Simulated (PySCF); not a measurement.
One of the candidates below gave these computed data.

All candidates are C4H12AlN.

| technique | computed result |
| --- | --- |
| UV, strongest line | among the 10 lowest singlet transitions: S8 at 8.16 eV (152 nm, f = 0.118) [TDDFT wB97X-D/def2-SVPD] |
| NMR, other nuclei | isotropic shieldings of nuclei other than C and H, by class: 194 (1 N), 435 (1 Al) ppm [GIAO KT3/pcSseg-1] |
| 13C NMR | chemical shifts (computed TMS as zero) by class: 37.1 (1 C), 34.6 (1 C), 10.0 (1 C), 7.1 (1 C) ppm [GIAO KT3/pcSseg-1] |
| 1H NMR | chemical shifts (computed TMS as zero) by class: 3.81 (3 H), 2.54 (3 H), 2.11 (1 H), 0.98 (1 H), 0.64 (1 H), 0.52 (1 H), 0.22 (1 H), 0.21 (1 H) ppm [GIAO KT3/pcSseg-1] |
| Triplet | lowest triplet excitation (Tamm–Dancoff): 6.43 eV [TDA wB97X-D/def2-SVPD] |
| Valence photoelectron | vertical ionisation energy: 9.67 eV [ΔSCF wB97X-D/def2-SVPD] |
| Dipole | 5.47 D [wB97X-D/def2-SVPD] |
| Rotational structure | rotational constants A, B, C: 4.284, 1.881, 1.427 GHz [PBE0-D3(BJ)/def2-SVP] |
| Polarisability | 87.8 au [wB97X-D/def2-SVPD] |
| XPS | C1s 291.3, C1s 291.3, C1s 292.2, C1s 292.2, N1s 406.7, Al1s 1565.2 eV [ΔSCF SCAN, pcX-2 on the ionised atom, pcseg-1 elsewhere, spin-free X2C] |

Electronic properties: PySCF, gas phase, density fitting. Levels stand in brackets. Geometry: PBE0-D3(BJ)/def2-SVP, one conformer, isolated molecule. NMR values are class means; diastereotopic atoms form classes of their own.

Problem. Which candidate is it?
A. `C[N@H+]([AlH3-])C1CC1`
B. `[NH3+][AlH2-][CH]1CCC1`
C. `C/C=C\[CH2][AlH2-][NH3+]`
D. `C[CH2][Al]([NH2])[CH2]C`
E. `C=CC[N@@H+](C)[AlH3-]`

Solution. A. It is `C[N@H+]([AlH3-])C1CC1`. Numbering: `[CH3:1][N@H+:2]([AlH3-:3])[CH:4]1[CH2:5][CH2:6]1`. 4 carbons fall into 4 classes; from least to most shielded: N-methyl carbon [C1] (37.1 ppm), ring sp3 carbon bound to nitrogen [C4] (34.6 ppm), three-membered-ring carbon [C5] (10.0 ppm), three-membered-ring carbon [C6] (7.1 ppm). Hydrogen classes from least to most shielded: 3 H on an aluminium bonded to N and 3 H, Al3 (3.81 ppm), 3 H on an N-methyl carbon, C1 (2.54 ppm), 1 H on an sp3 carbon bound to nitrogen, C4 (2.11 ppm), 1 H on a three-membered-ring carbon, C5 (0.98 ppm), 1 H on a three-membered-ring carbon, C6 (0.64 ppm), 1 H on a three-membered-ring carbon, C5 (0.52 ppm), 1 H on a three-membered-ring carbon, C6 (0.22 ppm), 1 H on a nitrogen bonded to Al, 2 C and H, N2 (0.21 ppm). The other shieldings belong to: 194 ppm, nitrogen bonded to Al, 2 C and H [N2]; 435 ppm, aluminium bonded to N and 3 H [Al3]. The core levels belong to: C1s 291.3 eV, three-membered-ring carbon [C6]; C1s 291.3 eV, three-membered-ring carbon [C5]; C1s 292.2 eV, sp3 carbon bound to nitrogen [C4]; C1s 292.2 eV, N-methyl carbon [C1]; N1s 406.7 eV, nitrogen bonded to Al, 2 C and H [N2]; Al1s 1565.2 eV, aluminium bonded to N and 3 H [Al3]. The optimised geometry has point group C1 and is an asymmetric top.

The others, at the same levels:
- `[NH3+][AlH2-][CH]1CCC1` fails: it has 3 carbon classes against 4; its computed 13C shifts are 33.1 (2 C), 29.5 (1 C), 22.9 (1 C) ppm, core binding energies are C1s 288.8, C1s 289.7 (×2), C1s 289.8, N1s 407.7, Al1s 1565.1 eV and 1H shifts are 4.17 (2 H), 2.45 (2 H), 2.09 (2 H), 1.89 (1 H), 1.83 (1 H), 1.64 (3 H), 0.50 (1 H) ppm.
- `C/C=C\[CH2][AlH2-][NH3+]` fails: its computed 13C shifts are 135.5 (1 C), 107.2 (1 C), 16.9 (1 C), 14.9 (1 C) ppm, core binding energies are C1s 289.2, C1s 289.6, C1s 290.0, C1s 290.7, N1s 407.1, Al1s 1565.3 eV and 1H shifts are 5.86 (1 H), 4.99 (1 H), 3.73 (2 H), 2.22 (3 H), 1.63 (3 H), 1.53 (2 H) ppm.
- `C=CC[N@@H+](C)[AlH3-]` fails: its computed 13C shifts are 128.9 (1 C), 119.3 (1 C), 54.6 (1 C), 34.5 (1 C) ppm, core binding energies are C1s 290.9, C1s 291.2, C1s 292.3, C1s 292.3, N1s 406.6, Al1s 1565.2 eV and 1H shifts are 6.25 (1 H), 5.46 (1 H), 5.42 (1 H), 3.80 (3 H), 3.53 (1 H), 3.04 (1 H), 2.56 (3 H), 1.21 (1 H) ppm.
- `C[CH2][Al]([NH2])[CH2]C` fails: its computed core binding energies are C1s 289.4 (×2), C1s 290.4 (×2), N1s 403.8, Al1s 1565.6 eV, rotational constant A is 5.296 GHz (against 4.284 GHz) and smallest rotational constant is 1.110 GHz (against 1.427 GHz).

Each candidate is one conformer, not necessarily the lowest. Dipoles, sizes and rotational constants follow the conformer. The torsions of the flexible species, by atom-mapped SMILES:
- `[CH3:1][N@H+:2]([AlH3-:3])[CH:4]1[CH2:5][CH2:6]1`: C1–N2–C4–C5 -149°
- `[NH3+:1][AlH2-:2][CH:3]1[CH2:4][CH2:5][CH2:6]1`: N1–Al2–C3–C4 -132°
- `[CH3:1]/[CH:2]=[CH:3]\[CH2:4][AlH2-:5][NH3+:6]`: C2–C3–C4–Al5 95°, C3–C4–Al5–N6 -40°
- `[CH2:1]=[CH:2][CH2:3][N@@H+:4]([CH3:5])[AlH3-:6]`: C1–C2–C3–N4 112°, C2–C3–N4–C5 67°

Time and hardware: 12 timed runs behind this (inputs of 18 atoms) took 29 s to 3.5 min of wall time each (median 91 s), on one thread of Arm Neoverse V1 (where recorded). For example: KT3/pcSseg-1 NMR shielding (4 runs), 29 to 43 s each; PBE0-D3(BJ)/def2-SVP geometry optimisation (2 runs), 76 s to 2.5 min each; TDDFT wB97X-D/def2-SVPD, 3.5 min. Each time covers all that its run computed. Some hosts were shared with other jobs.
